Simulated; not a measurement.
Values are calculated unless marked as measured or tabulated.
Bh4+, 103 electrons, occupied as [Rn] 5f14 6d3 (the NIST ground configuration).

Level of theory: scalar-relativistic Kohn-Sham, PBE, spin-unpolarised, spherical densities, finite nucleus; Fermi nuclear charge, rms radius 5.97 fm (estimated from 0.836 A^(1/3) + 0.57 fm) (a radial shooting solver on a logarithmic mesh with Libxc functionals).

Energy parts (eV):
| part | energy |
|---|---|
| total | -1128632.25 |
| kinetic | 1439454.58 |
| electron-nucleus | -2954966.95 |
| Hartree | 403856.70 |
| exchange-correlation | -16976.59 |

Orbitals (lengths in bohr, moments of r in powers of bohr; <r^-3> diverges for s and p1/2; r(90%) holds 90 % of the orbital's charge):
| orbital | occ. | eigenvalue (eV) | <r^-3> | r(90%) | <r^2> |
|---|---|---|---|---|---|
| 1s | 2 | -169906.4 | - | 0.0202 | 0.0001649 |
| 2s | 2 | -33859.06 | - | 0.0707 | 0.002412 |
| 2p | 6 | -26253.05 | 93240 | 0.0725 | 0.002397 |
| 3s | 2 | -8982.080 | - | 0.172 | 0.01559 |
| 3p | 6 | -6937.367 | 24050 | 0.187 | 0.01808 |
| 3d | 10 | -5570.538 | 2257 | 0.177 | 0.01533 |
| 4s | 2 | -2522.567 | - | 0.356 | 0.06995 |
| 4p | 6 | -1859.424 | 6832 | 0.397 | 0.08629 |
| 4d | 10 | -1338.603 | 600.5 | 0.419 | 0.09305 |
| 4f | 14 | -836.5696 | 140.4 | 0.415 | 0.08546 |
| 5s | 2 | -649.9105 | - | 0.698 | 0.2757 |
| 5p | 6 | -432.6044 | 1872 | 0.807 | 0.3640 |
| 5d | 10 | -247.6855 | 142.1 | 0.938 | 0.4773 |
| 5f | 14 | -78.1581 | 21.64 | 1.27 | 0.8029 |
| 6s | 2 | -139.3077 | - | 1.48 | 1.226 |
| 6p | 6 | -84.9032 | 332.9 | 1.87 | 1.913 |
| 6d | 3 | -42.2223 | 15.27 | 2.67 | 3.737 |

The highest occupied level is 6d at -42.222 eV. For comparison, the ionisation energy in NIST's Atomic Spectra Database is 49.0 eV (semi-empirical). In exact Kohn-Sham theory the highest level is minus the ionisation energy, but local and semilocal functionals leave it too shallow, through self-interaction and a potential that decays too fast; potentials with the right tail come closer.

Beside tabulated values, note that spin-unpolarised runs miss the spin-polarisation part of the exchange energy of open shells, and scalar-relativistic runs lack spin-orbit coupling.

Timing: the calculation behind this took 0.24 s of wall time on one thread (processor not recorded).
